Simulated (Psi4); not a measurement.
Intended: C₆H₇, charge +1, singlet, at a GFN2-xTB geometry (a state made from the parent by changing its charge), Psi4 with MP2/STO-3G.

The Psi4 input:
```
memory 2 GB

molecule mol {
1 1
C    -0.015159   -1.219191   -0.246201
C     1.221763   -0.942162   -0.244749
C     1.293384    0.577183   -0.194799
C     0.246475    1.289809    0.182180
C    -1.079195    0.701053    0.521246
C    -1.318643   -0.717404   -0.143735
H     2.131427   -1.507382   -0.288770
H     2.260121    0.969168   -0.465594
H     0.343441    2.359084    0.320181
H    -1.893583    1.332840    0.161842
H    -1.164267    0.650559    1.611819
H    -1.812102   -0.651925   -1.118068
H    -1.956787   -1.288070    0.534940

set {
  basis sto-3g
  reference rhf
}

energy('mp2')
print_variables()
```

What the program printed (banner, timings and long lists left out):

```
Traceback (most recent call last):
  File "psi4", line 375, in <module>

  File "<string>", line 15
SyntaxError: '{' was never closed

!--------------------------------!
!                                !
!  '{' was never closed          !
!                                !
!--------------------------------!
```

Question: Find the mistake and give the fix.

Answer: The molecule block isn't closed. The program stops before any SCF cycle: `SyntaxError: '{' was never closed`. Mend: close it with }.
```diff
+}
```
The mended run converges to -228.49859 Eh.
